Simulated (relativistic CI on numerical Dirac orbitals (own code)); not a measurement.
Sensitivity of the levels of Sg²⁵⁺ to α and to the nuclear radius

Calculated at this level of theory: Dirac-Coulomb-Breit CI, separate exchange-only KLI orbitals for each configuration, derivatives by finite differences, unscaled Slater integrals, QED left out (own radial code, finite nucleus).

Configurations in the expansion (outside the closed core [Xe] 4f14 5d10): 5f.6s2, 5f3, 5f2.6s, 5f.6s.6p, 5f2.6p, 6s2.6p, 5f.6s.6d, 5f.6p2, 6p3. Double excitations out of closed p, d and f shells are left out; levels of such configurations are missing from the list, as are those of other unlisted configurations, and high levels can miss mixing partners.

With x = (α/α₀)² − 1 an excitation energy changes as ω = ω₀ + qx; K = 2q/ω₀ is the relative enhancement. Terms are leading LS components, so labels can repeat. The field-shift factor is F = δν/δ⟨r²⟩ for the transition from the lowest level.

Lowest level 5f.6s2 2F°_5/2.

| Level | ω₀ (cm⁻¹) | q (cm⁻¹) | F (GHz/fm²) |
| --- | --- | --- | --- |
| 5f2.6s 4H_7/2 | 2480.8 | 990900 | -5370 |
| 5f2.6s 4H_9/2 | 11133.8 | 996700 | -5390 |
| 5f2.6s 4F_3/2 | 18071.2 | 992200 | -5370 |
| 5f2.6s 4F_5/2 | 24852.4 | 996000 | -5380 |
| 5f3 4I°_9/2 | 27965.8 | 2.01e+06 | -10900 |
| 5f.6s2 2F°_7/2 | 44600.3 | 36340 | 26.3 |
| 5f2.6s 4H_11/2 | 46750.0 | 1.029e+06 | -5350 |
| 5f2.6s 4H_9/2 | 50643.2 | 1.027e+06 | -5360 |
| 5f2.6s 4F_7/2 | 52646.6 | 1.026e+06 | -5350 |
| 5f3 4F°_3/2 | 53643.4 | 2.006e+06 | -10900 |
| 5f2.6s 2H_9/2 | 60485.1 | 1.035e+06 | -5400 |
| 5f2.6s 2F_5/2 | 63109.2 | 1.03e+06 | -5390 |
| 5f2.6s 4P_1/2 | 63193.2 | 998600 | -5370 |
| 5f3 4I°_11/2 | 64549.5 | 2.046e+06 | -10900 |
| 5f2.6s 2G_7/2 | 64905.6 | 1.034e+06 | -5390 |
| 5f3 4G°_5/2 | 70055.8 | 1.995e+06 | -10800 |
| 5f2.6s 4H_13/2 | 70900.7 | 1.04e+06 | -5340 |
| 5f3 2G°_9/2 | 79735.0 | 2.042e+06 | -10900 |
| 5f2.6s 4P_5/2 | 80916.1 | 1.031e+06 | -5380 |
| 5f2.6s 4P_3/2 | 81367.8 | 1.026e+06 | -5350 |
| 5f2.6s 2I_11/2 | 83184.5 | 1.039e+06 | -5400 |
| 5f3 4I°_13/2 | 85373.2 | 2.052e+06 | -10900 |
| 5f3 4S°_3/2 | 88153.9 | 2.041e+06 | -10900 |

At this charge transitions that keep the count of f electrons are usually good to a few per cent. Terms inside the open d or f shell come out 10 to 20 % too wide with unscaled integrals. Levels that differ in their count of f electrons can be misplaced by several ten thousand cm⁻¹, since the correlation energy of f electrons is missing or only estimated; rates across such gaps can be off by orders of magnitude.

Problem. Which transition from the lowest level has the largest |K|?

Solution. 5f2.6s 4H_7/2 at 2480.8 cm⁻¹, K = 799.
